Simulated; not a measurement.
The same path of AlClH$_{4}$OS (8 atoms, charge 0, multiplicity 1) was run twice with different band settings. Lost on the way: Al1–Cl2, S6–H8. Made: Cl2–H8.

These are results of RKS B3LYP-D4/6-31G*, not measurements.

Relaxed end points:

```xyz
8
Properties=species:S:1:pos:R:3
Al -0.044 -0.020 0.111
Cl 0.111 -1.019 2.013
O 1.350 -0.078 -0.894
H 2.118 -0.591 -0.615
H -1.475 0.141 -0.523
S 0.196 2.409 0.976
H 1.285 2.219 1.749
H -0.658 2.338 2.018
```

```xyz
8
Properties=species:S:1:pos:R:3
Al 0.083 0.607 -0.132
Cl -0.524 -0.479 2.482
O 1.664 0.007 -0.404
H 1.809 -0.838 -0.846
H -1.229 0.031 -0.787
S 0.066 2.609 0.841
H 1.411 2.665 0.966
H -0.398 0.797 2.715
```

Common settings: movable images 7; climbing image yes; spring 5.0 eV/Å²; optimiser quadratic models (default); force threshold 0.03 eV/Å; end points relaxed.

| run | start path | iteration limit |
| --- | --- | --- |
| 1 | through a guess of the saddle point | 50 |
| 2 | straight line | 60 |

Problem. What does each run give, and how far can it be trusted?

Solution. Run 1: converged after 18 iterations, highest image 0.983 eV above the first end. A vibrational analysis at the climbing image gives one clearly imaginary mode, 277i cm⁻¹: a first-order saddle point.
Run 2: converged after 18 iterations, highest image 0.983 eV above the first end. Another band between the same ends (7 images) ends at a top of the same energy, where a vibrational analysis finds 1 clearly imaginary mode.
The orbitals stay closed-shell, which can raise the energy where a bond breaks towards radicals; this wasn't checked here.

Wall time of the runs: B3LYP-D4/6-31G* relaxation (2 runs, 8 atoms), 52 to 89 s each; B3LYP-D4/6-31G* vibrational analysis, 2.2 min; B3LYP-D4/6-31G* path search (2 runs, 8 atoms), 8.6 to 8.8 min each. They ran on one thread of Arm Neoverse V1. Launch command: `dft run input.yaml --threads 1 --pin off --max-ram 2048MiB --backend cpu --events-out ev --progress --plain --runs-dir out`. The times give a sense of scale, and aren't a controlled comparison. The hosts were shared, and the program was a development build.
